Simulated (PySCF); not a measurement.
**Orbital picture of AcSi**

PBE0 at R = 2.938 Å; Ac ANO-RCC-VDZP, Si ANO-RCC-VDZP; spin-free X2C with a Gaussian nucleus (PySCF 2.14). State: quartet, about 0.1 electrons in the 5f shell (Mulliken). Only the outer orbitals are listed, counted within each symmetry.

| spin | orbital | occ. | ε (eV) | on Ac (%) | main shells (%) |
| --- | --- | --- | --- | --- | --- |
| α | 18σ | 1 | -22.56 | 98 | 98 Ac p |
| α | 10π | 1 | -22.53 | 100 | 100 Ac p |
| α | 10π | 1 | -22.53 | 100 | 100 Ac p |
| α | 19σ | 1 | -12.19 | 12 | 88 Si s |
| α | 20σ | 1 | -5.64 | 35 | 60 Si p, 27 Ac s |
| α | 11π | 1 | -5.33 | 29 | 70 Si p, 24 Ac d |
| α | 11π | 1 | -5.33 | 29 | 70 Si p, 24 Ac d |
| α | 21σ | 1 | -4.46 | 91 | 55 Ac s, 34 Ac d |
| α | 5δ | 0 | -2.01 | 100 | 100 Ac d |
| α | 5δ | 0 | -2.01 | 100 | 100 Ac d |
| α | 12π | 0 | -1.48 | 91 | 53 Ac d, 38 Ac p, 8 Si p |
| β | 10π | 1 | -22.25 | 100 | 100 Ac p |
| β | 10π | 1 | -22.25 | 100 | 100 Ac p |
| β | 18σ | 1 | -22.08 | 98 | 98 Ac p |
| β | 19σ | 1 | -10.01 | 16 | 84 Si s |
| β | 20σ | 1 | -4.48 | 76 | 70 Ac s, 20 Si p |
| β | 11π | 0 | -2.32 | 58 | 56 Ac d, 42 Si p |
| β | 11π | 0 | -2.32 | 58 | 56 Ac d, 42 Si p |
| β | 21σ | 0 | -2.30 | 66 | 47 Ac d, 30 Si p, 18 Ac s |

Question: Which are the highest filled and the lowest empty level, where do they sit, and how wide is the gap?

Answer: Highest filled α 21σ at -4.46 eV (in %: 55 Ac s, 34 Ac d); lowest empty β 11π at -2.32 eV (in %: 56 Ac d, 42 Si p); the gap at PBE0 is 2.14 eV.

```json
{"bond order (Mayer)": "1.83", "⟨S²⟩": "3.816", "charge on Ac (Mulliken, basis-dependent)": "0.15", "charge on Ac (Löwdin, basis-dependent)": "-0.04", "dipole moment (positive dipole means Ac(−)Si(+))": "-3.77 D", "polarisability along the bond": "279.8 bohr³", "polarisability across the bond": "178.1 bohr³"}
```

Spin–orbit coupling is left out, which matters for elements this heavy, above all for dissociation energies. With d or f electrons several states lie close, and the lowest PBE0 determinant need not be the measured ground state.
